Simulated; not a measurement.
Reactions of C5H12CdO, SMILES `[CH3][Cd][O]C(C)(C)C`.

Gas-phase electronic energies from the program, PBE0-D4/def2-TZVP geometries. CCSD(T)/CBS adds triple-zeta CCSD(T) − MP2 to the extrapolated MP2 energy (def2 sets, frozen cores). This one scheme is used for every species. Elements past krypton have def2 core potentials. For Br, Cd, Ga, I outer-core shells are correlated without core-valence functions, which leaves a few kJ/mol of doubt a bond. Scalar relativity is left out up to krypton. One conformer a species, not always the lowest.

| reaction | HF/CBS(def2) (kcal/mol) |
| --- | --- |
| `[CH3][Cd][O]C(C)(C)C` + HI → `CC(C)(C)I` + `[CH3][Cd][OH]` | -4.5 |
| `[CH3][Cd][O]C(C)(C)C` + `CC(C)(C)N` → `[CH3][Cd][NH2]` + `CC(C)(C)OC(C)(C)C` | 15.7 |
| `[CH3][Cd][O]C(C)(C)C` + `CC` → `[CH3][Cd][CH3]` + `COC(C)(C)C` | 21.6 |
| `[CH3][Cd][O]C(C)(C)C` + `CC(C)N` → `CC(C)NC(C)(C)C` + `[CH3][Cd][OH]` | 5.2 |
| `[CH3][Cd][O]C(C)(C)C` + `O[Si]Br` → `[CH3][Cd][Br]` + `CC(C)(C)O[Si]O` | -42.9 |
| `[CH3][Cd][O]C(C)(C)C` + CH₄ → `[CH3][Cd][CH3]` + `CC(C)(C)O` | 10.8 |
| `[CH3][Cd][O]C(C)(C)C` + `CCC(C)CC` → `C[CH2][Cd][CH3]` + `CCC(C)OC(C)(C)C` | 21.3 |
| `[CH3][Cd][O]C(C)(C)C` + `[F][Ga]([F])[Cl]` → `[CH3][Cd][F]` + `CC(C)(C)[O][Ga]([F])[Cl]` | -6.6 |

Problem. Give the CCSD(T)/CBS values in the same order. (Best estimate.)

Solution. The program gave: -9.3, 12.3, 21.1, 0.9, -34.3, 11.1, 20.1, -7.2 kcal/mol.

Largest T1 diagnostic: 0.014, for `[CH3][Cd][F]`.

Wall-clock times of runs on species here (2 to 27 atoms): PBE0-D4/def2-TZVP relaxation (23 runs), 0.85 to 75 s each on 2 to 6 threads, plus one NVIDIA H100 GPU for 9 of the runs; PBE0-D4/def2-TZVP vibrational analysis (14 runs), 1.7 s to 5.1 min each on 2 to 4 threads, plus one NVIDIA H100 GPU for one of the runs. They ran on various AMD EPYC and Arm Neoverse processors (where recorded). Some hosts and some GPUs were shared, so the times are rough. The program was a development build.
